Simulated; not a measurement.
The numbers below are computed, except where a source is named.
Task: Neutral actinium, 89 electrons, occupied as [Rn] 6d0.5 7s2 7p0.5 (fractional occupations, a model configuration). Level of theory: scalar-relativistic Kohn-Sham, LDA (Slater exchange, Perdew-Wang correlation), spin-polarised, spherical densities, finite nucleus; open shells are filled with parallel spins first (spin-orbit coupling, left out, can overturn this in heavy ions); Fermi nuclear charge, rms radius 5.6697 fm (a radial shooting solver on a logarithmic mesh with Libxc functionals). Some entries of the table are withheld. Estimate them.

orbital,occ.,eigenvalue (eV),<1/r> (bohr^-1),<r^2> (bohr^2)
1s up,1,-106910.6,115.6,0.0002876
1s down,1,-106910.6,115.6,0.0002876
2s up,1,-19741.46,27.23,0.004316
2s down,1,-19741.45,27.23,0.004316
2p up,3,-16595.98,23.15,0.003793
2p down,3,-16595.98,23.15,0.003793
3s up,1,-4923.742,10.06,0.02765
3s down,1,-4923.738,10.06,0.02765
3p up,3,-4042.400,8.905,0.02928
3p down,3,-4042.396,8.905,0.02928
3d up,5,-3234.503,8.295,0.02432
3d down,5,-3234.498,8.295,0.02432
4s up,1,-1223.318,4.379,0.1289
4s down,1,-1223.312,4.379,0.1289
4p up,3,-934.8217,3.883,0.1494
4p down,3,-934.8154,3.883,0.1494
4d up,5,-630.2187,3.506,0.1641
4d down,5,-630.2114,3.506,0.1641
4f up,7,-302.2685,3.154,0.1688
4f down,7,-302.2608,3.154,0.1688
5s up,1,-263.7144,1.946,0.5697
5s down,1,-263.6951,1.946,0.5697
5p up,3,-176.2997,1.682,0.7267
5p down,3,-176.2802,1.682,0.7267
5d up,5,-81.3693,1.372,1.051
5d down,5,-81.3461,1.372,1.050
6s up,1,-41.9518,0.8209,2.848
6s down,1,-41.8581,0.8219,2.841
6p up,3,-21.4057,0.6545,4.367
6p down,3,-21.2487,0.6561,4.347
7s up,1,-4.7796,(1),(2)
7s down,1,-4.4827,(3),(4)
6d up,0.5,-3.2419,0.3796,13.56
6d down,0,-2.9679,0.3808,13.58
7p up,0.5,-1.7463,0.2088,40.05
7p down,0,-1.5045,0.2042,42.20

Result: 
(1) 7s up <1/r> (bohr^-1): 0.2983
(2) 7s up <r^2> (bohr^2): 19.89
(3) 7s down <1/r> (bohr^-1): 0.2976
(4) 7s down <r^2> (bohr^2): 20.07

Timing: the run behind this needed 0.27 s (wall time) on one thread (processor not recorded).
